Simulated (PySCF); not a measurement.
# Nuclear quadrupole coupling in `CO[Si@@H](P)CCl`

Compound: C2H8ClOPSi.
Cartesian coordinates in Å at the GFN2-xTB level; atoms count from 1:
```xyz
14
C2H8ClOPSi angstrom
C     -2.0617   -0.8579   -0.1091
O     -1.1889    0.1518    0.3244
Si     0.2819    0.5492   -0.2094
P      0.8320    2.0834    1.3145
C      1.5315   -0.8997   -0.0317
Cl     1.1028   -2.2368   -1.1350
H     -1.5434   -1.8135   -0.1879
H     -2.4805   -0.6027   -1.0838
H     -2.8660   -0.9367    0.6219
H      0.2792    0.9067   -1.6353
H      0.0638    3.0909    0.7638
H      1.9715    2.4955    0.6478
H      1.5255   -1.3173    0.9739
H      2.5516   -0.6133   -0.2763
```

Field gradients from the PBE0/pcSseg-1 density (PySCF, non-relativistic), principal values in atomic units, ordered |Vxx| ≤ |Vyy| ≤ |Vzz|:

```
atom      Vxx      Vyy     Vzz
  O2  -0.5702  -1.1575  1.7277
 Cl6  -1.9650  -2.0487  4.0137
```

Problem. Find the asymmetry η = (Vxx − Vyy)/Vzz and the couplings χ = eQV/h (234.96 MHz × Q in barn × V in au), with Q(17O) = −0.0256 b, Q(35Cl) = −0.0817 b.

Solution. 
| atom | environment | nucleus | η | χzz (MHz) | χxx (MHz) | χyy (MHz) |
| --- | --- | --- | --- | --- | --- | --- |
| O2 | silyl ether oxygen | 17O | 0.34 | -10.39 | 3.43 | 6.96 |
| Cl6 | alkyl chlorine | 35Cl | 0.02 | -77.05 | 37.72 | 39.33 |

The gradient is axial or nearly so (η below 0.05) at Cl6. 

Problem. What is Vzz at O2 in SI units (1 au = 9.71736 × 10²¹ V/m²)?

Solution. 1.7277 au = 16.789 × 10²¹ V/m².

Were the hydrogens deuterons (Q(2H) = 0.00286 b), χzz would run from 104 kHz (H10) to 210 kHz (H14).

One conformer (not necessarily the lowest) at the GFN2-xTB geometry, without solvent, vibrations or thermal averaging. GFN2-xTB bond lengths can be off by several hundredths of an ångström, more for odd bonds, and the gradients follow them. The basis is small and wasn't made for field gradients, so the couplings can be 20 % off.

Cost: the PBE0/pcSseg-1 NMR shielding run behind this (14 atoms in its input) took 32 s (wall time) on one thread of Arm Neoverse V1, with a peak memory of 0.74 GiB. The host was shared, so the time is rough.
